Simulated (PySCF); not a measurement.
## La(amd)3 at several levels of theory

Computed with PySCF 2.14.0 (density fitting, no spin-orbit coupling) at the geometry relaxed with BP86:

```xyz
19
La(amd)3 (singlet)
La    0.0000    0.0000    0.0000
N     2.2757    0.0000    1.1489
N     2.2757    0.0000   -1.1489
C     2.9560    0.0000    0.0000
H     4.0762    0.0000    0.0000
H     2.8656    0.0000    1.9849
H     2.8656    0.0000   -1.9849
N    -1.1378    1.9708    1.1489
N    -1.1378    1.9708   -1.1489
C    -1.4780    2.5600    0.0000
H    -2.0381    3.5301    0.0000
H    -1.4328    2.4817    1.9849
H    -1.4328    2.4817   -1.9849
N    -1.1378   -1.9708    1.1489
N    -1.1378   -1.9708   -1.1489
C    -1.4780   -2.5600    0.0000
H    -2.0381   -3.5301    0.0000
H    -1.4328   -2.4817    1.9849
H    -1.4328   -2.4817   -1.9849
```

```json
{"level": "BP86", "basis": "La lcecp-1-SVP with ECP46, N def2-SVP, C def2-SVP, H def2-SVP", "state": "singlet", "HOMO (eV)": "-4.72", "gap (eV)": "4.04", "charge on La1 (e)": "0.98", "population of f-type functions on La1 (polarisation alone where 4f lies in the core)": "0.07", "dipole about the centre of mass (D)": "0.00", "largest force component (eV/Å)": "0.01"}
{"level": "BP86", "basis": "La lcecp-1-TZVP with ECP46, N def2-TZVP, C def2-TZVP, H def2-TZVP", "state": "singlet", "HOMO (eV)": "-4.95", "gap (eV)": "4.06", "charge on La1 (e)": "1.62", "population of f-type functions on La1 (polarisation alone where 4f lies in the core)": "0.10", "dipole about the centre of mass (D)": "0.00", "largest force component (eV/Å)": "0.35"}
```

In the lcecp rows the 4f levels are missing from HOMO and gap, and the state counts the valence alone.

Charges are Mulliken's, which hang on the basis. The relaxation used the grid (50, 194), these runs (75, 302) or, all-electron (x2c bases, spin-free X2C Hamiltonian), (99, 590).

Order these levels, in the first row's basis, by the HOMO–LUMO gap they give here, smallest first.
A. wB97X
B. CAM-B3LYP
C. B3LYP
D. M06-L

D (4.60 eV), C (5.63 eV), B (8.26 eV), A (10.32 eV).

And their other results?


```csv
level,state,HOMO (eV),gap (eV),charge on La1 (e),population of f-type functions on La1 (polarisation alone where 4f lies in the core),dipole about the centre of mass (D),largest force component (eV/Å)
wB97X,singlet,-8.11,10.32,1.18,0.07,0.00,0.65
B3LYP,singlet,-5.57,5.63,1.09,0.07,0.00,0.51
CAM-B3LYP,singlet,-7.09,8.26,1.12,0.07,0.00,0.66
M06-L,singlet,-4.88,4.60,1.38,0.06,0.01,0.48
```

In the first row's basis the gap widens with exact exchange: 4.0 to 4.6 eV for BP86, M06-L (none); 5.6 eV for B3LYP (a fixed share); 8.3 to 10.3 eV for CAM-B3LYP, wB97X (rising or full at long range).

A frequency check found unstable modes (1, the lowest at -24 cm⁻¹), so the relaxed geometry is a saddle point, or these are noise.

Time and hardware: 6 timed runs behind this (inputs of 19 atoms) needed 15 to 65 s of wall time each (median 28 s), on 4 threads of Arm Neoverse V1. The hosts were shared, so the times are rough.
